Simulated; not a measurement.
Mulliken charges of C₄HF₅ (`FC1=CC(F)(F)C1(F)F`) from B3LYP/def2-TZVPP (PBE0-D4/def2-TZVP geometry).

| atom | x (Å) | y (Å) | z (Å) | charge (e) |
| --- | --- | --- | --- | --- |
| F1 | 1.600 | -1.617 | -0.854 | -0.156 |
| C2 | 0.784 | -0.675 | -0.474 | 0.153 |
| C3 | 0.570 | 0.578 | -0.873 | -0.224 |
| C4 | -0.509 | 0.780 | 0.148 | 0.407 |
| F5 | -1.744 | 1.006 | -0.332 | -0.187 |
| F6 | -0.270 | 1.711 | 1.087 | -0.187 |
| C7 | -0.252 | -0.693 | 0.612 | 0.393 |
| F8 | -1.279 | -1.537 | 0.449 | -0.181 |
| F9 | 0.196 | -0.833 | 1.867 | -0.181 |
| H10 | 0.986 | 1.228 | -1.627 | 0.163 |

Problem. By hand: the dipole of these point charges (1 e Å = 4.8032 D).

Solution. Σ q r = (0.170, 0.186, -0.269) e Å, of length 0.369 e Å = 1.77 D.

Problem. How does the dipole of the full density compare? (Estimate.)

Solution. The calculation gave: (0.322, 0.101, -0.385) e Å, 2.46 D; the point charges give 0.72 times that, at 20° from its direction.

Point charges leave out the atoms' own dipoles, such as those of lone pairs, and Mulliken's split depends on the basis, so the two needn't agree.

B3LYP here is the variant with VWN-RPA as its local correlation; programs differ in this.

Wall-clock times of runs on this molecule (10 atoms): PBE0-D4/def2-TZVPP single point, 2.9 s; PBE0-D4/def2-TZVP relaxation, 28 s; PBE0-D4/def2-TZVP vibrational analysis, 3.1 min. They ran on 4 threads of AMD EPYC 9R14. The hosts were shared with other jobs. The program was a development build.
